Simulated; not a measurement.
Reactions of C2H7BO2, SMILES `CCB(O)O`.

Program: an electronic-structure code. Geometries: PBE0-D4/def2-TZVP. ΔE: electronic, gas phase. CBS: MP2 limit from def2 TZ/QZ plus the TZ coupled-cluster correction, frozen cores. This one scheme is used for every species, atoms too. Open shells (•) are unrestricted, without spin–orbit coupling. Spin–orbit coupling would lower the free atoms: a little for B, C, O. def2 core potentials past Kr. Bonds to I, Sb are less sure, by a few kJ/mol each and by 10 to 20 or more in all where they break to atoms, as the def2 sets lack core-valence functions. Each species was taken in one conformer, which may not be the lowest.

Task: Order these by ΔE at CCSD(T)/CBS, lowest first. (Estimate.)
A. `CCB(O)O` → `BOCCO`
B. `CCB(O)O` + `C[CH](N)[SbH2]` → `O[B](O)[SbH2]` + `CCC(C)N`
C. `CCB(O)O` + H₂ → `CCBO` + H₂O
D. `CCB(O)O` → B• + 2 C• + 7 H• + 2 O•
E. `CCB(O)O` + `OB(O)O` → `OB(O)OB(O)O` + `CC`
F. `CCB(O)O` + `FCI` → `OB(O)CI` + `CCF`
G. `CCB(O)O` + H₂O → `OCB(O)O` + CH₄

Result: E (-113.0 kJ/mol), F (-21.5 kJ/mol), B (+12.1 kJ/mol), G (+38.7 kJ/mol), C (+116.0 kJ/mol), A (+305.0 kJ/mol), D (+4956.1 kJ/mol).

Largest T1 diagnostic: 0.014, for `O[B](O)[SbH2]`.

Wall-clock times of runs on species here (2 to 16 atoms): PBE0-D4/def2-TZVP relaxation (16 runs), 0.15 to 51 s each; PBE0-D4/def2-TZVP vibrational analysis (12 runs), 0.15 s to 4.5 min each. They ran on 2 to 4 threads of various AMD EPYC, Arm Neoverse and Intel Xeon processors (where recorded). Some hosts were shared with other jobs. The program was a development build.
